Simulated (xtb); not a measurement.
C₃H₇ClSi, SMILES C(/[SiH2]C)=C\Cl. All values are semi-empirical tight-binding results from xtb (GFN2-xTB unless named), good for trends rather than for accurate numbers. Coordinates come from a GFN2-xTB optimisation. The structure was generated by enumeration; whether it is a known compound was not checked. Other conformers were not sampled.

```json
{
  "orbital_gap": "4.28 eV",
  "dipole_moment": "1.97 D",
  "zero_point_energy": "53.2 kcal/mol",
  "G − E(el) at 298.15 K (modified RRHO)": "32.7 kcal/mol",
  "static polarisability (D4 model)": "79.0 bohr³",
  "solvation energy, GFN2-xTB/ALPB(water)": "-1.3 kcal/mol",
  "solvation energy, GFN2-xTB/ALPB(benzene)": "-4.6 kcal/mol"
}
```
